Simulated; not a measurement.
The gradient vanishes at this geometry of C3H2Si (point group C∞v).

```xyz
6

C     -0.8342    -0.1344    -0.1980
C      0.4638     0.0747     0.1101
Si     1.9963     0.3216     0.4741
C     -2.0009    -0.3223    -0.4750
H      3.3984     0.5473     0.8067
H     -3.0234    -0.4870    -0.7177
```
Charge 0, spin multiplicity 1.

Problem. Is this stationary point a minimum or a saddle point for PBE0/def2-TZVP, restricted as run? Give the evidence from the Hessian.

Solution. Saddle of order 2, 434i, 434i cm⁻¹. Vibrational wavenumbers (cm⁻¹): 434i, 434i, 212, 212, 516, 516, 608, 608, 718, 1572, 2162, 2379, 3484. The lowest imaginary mode moves mainly H5. Stepping along it and relaxing lowers the energy by 47.6 kJ/mol: the bonds are kept (that point against this one: C–Si 1.68 against 1.59 Å; H–Si 1.50 against 1.46 Å; sorted bond angles differing by up to 78°), and the point group is then Cs (minimum). Another start of this set ends 29.93 kJ/mol lower than the final point (C1=C2[SiH]=C12; Cs).
